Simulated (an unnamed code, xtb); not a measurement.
Species: KCl (charge 0, singlet). SMILES: [Cl-].[K+]

Atoms: K1, Cl2. Bonds: K1-Cl2.

Optimised bond lengths (Å) and angles (degrees) at several levels: GFN-FF with xtb; GFN1-xTB with xtb; MP2/def2-TZVP with the unnamed code (frozen core including K 3s and 3p, so only the four chloride valence orbitals are correlated).

```csv
coordinate,GFN-FF,GFN1-xTB,MP2/def2-TZVP
K1-Cl2,2.839,2.556,…
```

Task: What belongs in the gaps?

Result: 
- K1-Cl2, MP2/def2-TZVP: 2.754

The unnamed code is an electronic-structure program.
